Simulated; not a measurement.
Reaction (formal exchange of groups at the Se–In bond): `C[Se][InH][F]` + `[AlH2][Br]` → `C[Se][AlH][Br]` + `[F][InH2]`

Isolated molecules relaxed with PBE0-D4/def2-TZVP; ΔE leaves out vibrations. CCSD(T)/CBS is the MP2 limit (def2-TZVPP, def2-QZVPP) plus CCSD(T) − MP2 in def2-TZVPP, frozen cores. DFT in def2-TZVPP. Elements past krypton have def2 core potentials. For Br, In, Se outer-core shells are correlated without core-valence functions, which leaves a few kJ/mol of doubt a bond. Scalar relativity is left out up to krypton. Each species was taken in one conformer, which may not be the lowest.

```
           level  ΔE (kJ/mol)
       r2SCAN-D4        -13.2
CCSD(T)/def2-SVP         -7.0
```

Task: What does CCSD(T)/CBS give? (An estimate is asked.)

Result: The calculation gave: -9.0 kJ/mol. The listed levels differ from it by -4.2, 2.0 kJ/mol.

Largest T1 diagnostic among the species: 0.016.

Leaving LDA and LC-ωPBE aside and taking each functional with its dispersion term where it has one, the values, not all of them listed here, spread over 6.2 kJ/mol, from revPBE-D4 to B2PLYP. LDA lies −3.8 kJ/mol from PBE without D4. In def2-TZVPP, CCSD(T) changes the Hartree–Fock value by −6.3 kJ/mol (the triples alone add −0.3 kJ/mol) and MP2 changes it by −5.4 kJ/mol.

CCSD(T)/CBS has its own doubt, a few kJ/mol and more with outer-core shells, so smaller differences from it don't rank the levels.

Wall-clock times of runs on species here (4 to 8 atoms): revPBE-D4/def2-TZVPP single point (4 runs), 0.8 to 2.2 s each; CCSD(T)/def2-TZVPP single point (4 runs), 5.5 s to 3.1 min each. They ran on 2 to 4 threads of various AMD EPYC and Arm Neoverse processors (where recorded). Some hosts were shared, and the program was a development build.
